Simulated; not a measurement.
The silicon ion Si+, 13 electrons, occupied as [Ne] 3s1.5 3p1 4f0.5 (fractional occupations, a model configuration).

Calculated with a radial shooting solver on a logarithmic mesh with Libxc functionals: scalar-relativistic Kohn-Sham, PBE, spin-unpolarised, spherical densities, point nucleus.

Energy parts (eV):
total: -7869.546
kinetic: 7889.841
electron-nucleus: -18617.899
Hartree: 3410.264
exchange-correlation: -551.752

Orbitals (lengths in bohr, moments of r in powers of bohr; <r^-3> diverges for s and p1/2):
| orbital | occ. | eigenvalue (eV) | <1/r> | <r^-3> |
|---|---|---|---|---|
| 1s | 2 | -1800.792 | 13.64 | - |
| 2s | 2 | -153.9746 | 2.582 | - |
| 2p | 6 | -110.0555 | 2.463 | 48.41 |
| 3s | 1.5 | -22.5698 | 0.6801 | - |
| 3p | 1 | -14.8308 | 0.5742 | 3.531 |
| 4f | 0.5 | -2.0341 | 0.1080 | 0.002008 |

The highest occupied level is 4f at -2.034 eV. The density falls to 0.001 e/bohr^3 at r = 3.78 bohr. Summed over all electrons, <r^2> = 75.75 bohr^2, which gives a Langevin (diamagnetic) susceptibility term of -60 x 10^-6 cm^3/mol.

Time and hardware: the run behind this took 0.1 s on one thread (processor not recorded).
